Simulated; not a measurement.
Reactions of C4H10Zn (`CC[CH2][Zn][CH3]`).

Program: an electronic-structure code. Geometries: PBE0-D4/def2-TZVP. ΔE: electronic, gas phase. CBS: MP2 limit from def2 TZ/QZ plus the TZ coupled-cluster correction, frozen cores. This one scheme is used for every species. Triplets are unrestricted, without spin–orbit coupling. Elements past krypton have def2 core potentials. For Cd, W outer-core shells are correlated without core-valence functions, which leaves a few kJ/mol of doubt a bond. Scalar relativity is left out up to krypton. Each species was taken in one conformer, which may not be the lowest. Close contacts that the SMILES don't draw, and that count in the energies: Cl···Zn 2.90 Å in `[CH3][Zn][S][Si](Cl)(Cl)Cl`.

```tsv
reaction	CCSD/CBS(def2) (kJ/mol)	CCSD(T)/CBS(def2) (kJ/mol)
`CC[CH2][Zn][CH3]` + `[O]=[W]([OH])([Cl])([Cl])[Cl]` → `C[O][W](=[O])([Cl])([Cl])[Cl]` + `C[CH2][Zn][CH3]`	28	26
`CC[CH2][Zn][CH3]` + `[SiH3]N[SiH3]` → `[CH3][Zn][N]([SiH3])[SiH3]` + propane	-85	-84
`CC[CH2][Zn][CH3]` + `F[Si](F)(F)S` → `[CH3][Zn][S][Si](F)(F)F` + propane	-162	-159
`CC[CH2][Zn][CH3]` + H–F → `[CH3][Zn][CH2]F` + ethane	62	65
`CC[CH2][Zn][CH3]` + `C#CO` → `C#C[O][Zn][CH3]` + propane	-121	-117
`CC[CH2][Zn][CH3]` + H₂O → `CCCO` + `[CH3][ZnH]`	60	63
`CC[CH2][Zn][CH3]` + `[NH2][Cd][OH]` → `C[O][Cd][NH2]` + `CC[CH2][ZnH]`	98	100
`CC[CH2][Zn][CH3]` + ethanol → `CCCCCO` + `[CH3][ZnH]`	14	16
`CC[CH2][Zn][CH3]` + `S[Si](Cl)(Cl)Cl` → `[CH3][Zn][S][Si](Cl)(Cl)Cl` + propane	-165	-164
`CC[CH2][Zn][CH3]` → `[CH2]` (triplet) + `CC[CH2][ZnH]`	455	467
```

Largest T1 diagnostic: 0.021, for `C[O][W](=[O])([Cl])([Cl])[Cl]`.

Wall-clock times of runs on species here (2 to 18 atoms): PBE0-D4/def2-TZVP relaxation (25 runs), 0.76 s to 4.4 min each on 2 to 4 threads, plus one NVIDIA H100 GPU for 8 of the runs; PBE0-D4/def2-TZVP vibrational analysis (22 runs), 0.8 s to 2.9 min each on 2 to 4 threads, plus one NVIDIA H100 GPU for 7 of the runs. They ran on various AMD EPYC, Arm Neoverse and Intel Xeon processors (where recorded). Some hosts and some GPUs were shared, so the times are rough. The program was a development build.
